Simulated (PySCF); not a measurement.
# Structure from NMR data

The spectra below were simulated for a compound C8H12.

$^{1}$H NMR (500 MHz, computed): δ 6.60 (d, 1H), 5.92 (m, 1H), 5.47 (m, 1H), 5.43 (m, 1H), 5.43 (m, 1H), 5.30 (m, 1H), 2.14 (s, 3H), 1.63 (d, 3H).

$^{13}$C{$^{1}$H} NMR (computed): δ 156.1 (C), 151.7 (C), 139.2 (CH), 138.6 (CH), 124.2 (CH2), 119.1 (CH2), 24.1 (CH3), 21.7 (CH3).

- geometry from GFN2-xTB
- NMR shieldings at PBE0/pcSseg-1/GIAO
- code: PySCF 2.14.0 with density-fitted response routines
- no solvent model, non-relativistic Hamiltonian, one computed conformer, equivalent nuclei averaged

Referencing at the same level of theory: TMS for $^{1}$H (σref 31.72), $^{13}$C (σref 186.93).

**Question.** Choose the structure that fits.
A. C=C(C)C(=C)/C=C\C
B. C=CCC(=C)/C=C\C
C. C=CC(=C)C=C(C)C
D. C=CC(C)(C)C#CC
E. C(=C1CC1)C1CCC1

**Answer.** A. 

The formula gives 3 degrees of unsaturation (no ring in the answer). 8 carbon signals for 8 carbons: no two carbons are equivalent. Carbon types of the structure: 2 × C, 2 × CH, 2 × CH2, 2 × CH3, which accounts for all hydrogens. δC 156.1, 151.7: fully substituted alkene carbon; the olefinic region. δC 139.2, 138.6: alkene CH; as expected for a trigonal carbon in a double bond. δC 124.2, 119.1: terminal =CH2 carbon; the olefinic region. δC 24.1, 21.7: allylic methyl carbon; a saturated carbon with 1 carbon neighbour and no heteroatom attached. δH 6.60, 5.92: hydrogen on an alkene CH; olefinic region.

The others: C=CCC(=C)/C=C\C would give 9 signals for carbon-bound and other non-exchanging H, not 8; C(=C1CC1)C1CCC1 would give 7 carbon signals, not 8; C=CC(=C)C=C(C)C has carbons computed at 154.0, 147.2, 146.2, 129.2, 124.6, 123.9, 28.0, 23.6; C=CC(C)(C)C#CC would give 7 carbon signals, not 8.

Shifts are as computed. Against solution values, carbons near 30 ppm lie about +3 ppm off and those near 130 ppm about +5 ppm. Of 1211 compounds with measured shifts, 218 miss one by over three times the rms of a fit or turn the order of signals round; such compounds aren't used in these exercises. Multiplicities follow the n + 1 count of equivalent neighbours, as no J values were calculated; m marks all less simple cases, F and P coupling included.

Timing: 5 timed runs behind this (PBE0/pcSseg-1 NMR shielding; inputs of 20 atoms) needed 26 s to 3.4 min of wall time each (median 37 s), on one thread of various AMD EPYC, Arm Neoverse and Intel Xeon processors (where recorded). Some hosts were shared with other jobs, which can slow a run.
